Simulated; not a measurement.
Calculated with an electronic-structure code (gas phase, PBE0-D4/def2-TZVP geometries, no zero-point term in ΔE). CCSD(T)/CBS is the MP2 limit (def2-TZVPP, def2-QZVPP) plus CCSD(T) − MP2 in def2-TZVPP, frozen cores. This one scheme is used for every species. Functionals use def2-TZVPP. HSE06 is defined as in plane-wave codes. For Br, Ge outer-core shells are correlated without core-valence functions, which leaves a few kJ/mol of doubt a bond. Scalar relativity is left out up to krypton. One conformer a species, not always the lowest.

Reaction (formal exchange of groups at a Ge–F bond): `[F][GeH2][Br]` + `CF` → `F[CH2][GeH2][Br]` + H–F

`[F][GeH2][Br]`:

Cartesian coordinates in Å:
```
F -1.539 -0.593 0.422
Ge 0.063 0.008 0.164
Br 0.303 0.292 -2.091
H 1.028 -1.075 0.646
H 0.145 1.368 0.859
```

`CF`:

Z-matrix (Å, degrees):
```
C
F 1 1.376
H 1 1.092 2 109.1
H 1 1.092 2 109.1 3 -120.0
H 1 1.092 2 109.1 3 120.0
```

`F[CH2][GeH2][Br]`:

Z-matrix (Å, degrees):
```
C
Ge 1 1.971
F 1 1.385 2 109.5
H 1 1.093 2 110.2 3 -119.8
H 1 1.093 2 110.2 3 119.8
Br 2 2.314 1 104.9 3 -180.0
H 2 1.533 1 112.1 3 63.5
H 2 1.533 1 112.1 3 -63.5
```

H–F:

```xyz
2

F    -0.381   -0.160   -0.202
H     0.381    0.160    0.202
```

```
             level  ΔE (kJ/mol)  difference from CCSD(T)/CBS
         revPBE-D4         76.8                         -0.3
           PBE0-D4         78.4                          1.3
        r2SCAN0-D4         85.7                          8.6
          HSE06-D4         78.2                          1.1
          BHLYP-D4         91.7                         14.6
           ωB97X-V         88.4                         11.3
      MP2/def2-SVP         96.3                         19.2
     CCSD/def2-SVP         97.5                         20.4
CCSD(T)/def2-TZVPP         80.6                          3.5
     HF/def2-QZVPP        111.2                         34.1
       CCSD(T)/CBS         77.1                            0
```

Task: What do rigid-rotor, harmonic-oscillator terms from PBE0-D4/def2-TZVP frequencies (298.15 K, 1 bar) make of the CCSD(T)/CBS value? (Estimate.)

Result: The calculation gave: ΔZPE = -6.5 kJ/mol, ΔH = +73.8 kJ/mol, ΔS = -7 J/(mol·K), ΔG = +75.9 kJ/mol.

Largest T1 diagnostic among the species: 0.010.

In def2-TZVPP, CCSD(T) changes the Hartree–Fock value by −27.9 kJ/mol (the triples alone add −2.4 kJ/mol) and MP2 changes it by −28.8 kJ/mol. Leaving LDA and LC-ωPBE aside and taking each functional with its dispersion term where it has one, the values, not all of them listed here, spread over 20.3 kJ/mol, from revPBE-D4 to B97M-V. LDA lies −10.0 kJ/mol from PBE without D4. At CCSD(T), def2-SVP lies +19.1 kJ/mol from the extrapolated value and def2-TZVPP +3.5 kJ/mol.

CCSD(T)/CBS has its own doubt, a few kJ/mol and more with outer-core shells, so smaller differences from it don't rank the levels.

Wall times of runs on species here (2 to 8 atoms): revPBE-D4/def2-TZVPP single point (4 runs), 0.15 to 3 s each on 2 to 4 threads; BHLYP-D4/def2-TZVPP single point (4 runs), 0.2 to 5.5 s each on 2 to 4 threads; r2SCAN0-D4/def2-TZVPP single point (4 runs), 0.45 to 9 s each on 2 to 4 threads; LC-wPBE/def2-TZVPP single point, 4.2 s on 4 threads; PBE0-D4/def2-TZVP relaxation (4 runs), 0.76 to 24 s each on 2 to 4 threads; PBE0-D4/def2-TZVP vibrational analysis (4 runs), 1.2 s to 3.5 min each on 2 to 4 threads. The processor was Arm Neoverse V2 (where recorded). Some hosts were shared, so the times are rough. The program was a development build.
